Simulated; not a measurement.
Results of a calculation; reference values are marked as such.
Neutral roentgenium, 111 electrons, occupied as [Rn] 5f14 6d10 7s1 (a chosen configuration; the ground configuration is not known). Level of theory: Dirac Kohn-Sham, PBE, spin-unpolarised, spherical densities, finite nucleus; Fermi nuclear charge, rms radius 6.05 fm (estimated from 0.836 A^(1/3) + 0.57 fm) (a radial shooting solver on a logarithmic mesh with Libxc functionals).

Spin-orbit splittings of the eigenvalues, e(l+1/2) - e(l-1/2), with zeta = 2 splitting/(2l+1) and mean radii in bohr:

| shell | occ. | splitting (eV) | zeta (eV) | <r> j=l-1/2 | <r> j=l+1/2 |
|---|---|---|---|---|---|
| 2p | 6 | 10300 | 6866 | 0.03187 | 0.04508 |
| 3p | 6 | 2484 | 1656 | 0.1003 | 0.1239 |
| 3d | 10 | 429.5 | 171.8 | 0.1056 | 0.1120 |
| 4p | 6 | 704.5 | 469.7 | 0.2284 | 0.2715 |
| 4d | 10 | 114.9 | 45.98 | 0.2630 | 0.2745 |
| 4f | 14 | 33.67 | 9.621 | 0.2539 | 0.2593 |
| 5p | 6 | 199.7 | 133.2 | 0.4700 | 0.5552 |
| 5d | 10 | 28.44 | 11.38 | 0.5888 | 0.6146 |
| 5f | 14 | 5.823 | 1.664 | 0.7233 | 0.7411 |
| 6p | 6 | 39.92 | 26.61 | 1.023 | 1.266 |
| 6d | 10 | 2.724 | 1.089 | 1.761 | 1.944 |

Timing: the calculation behind this needed 0.28 s of wall time on one thread (processor not recorded).
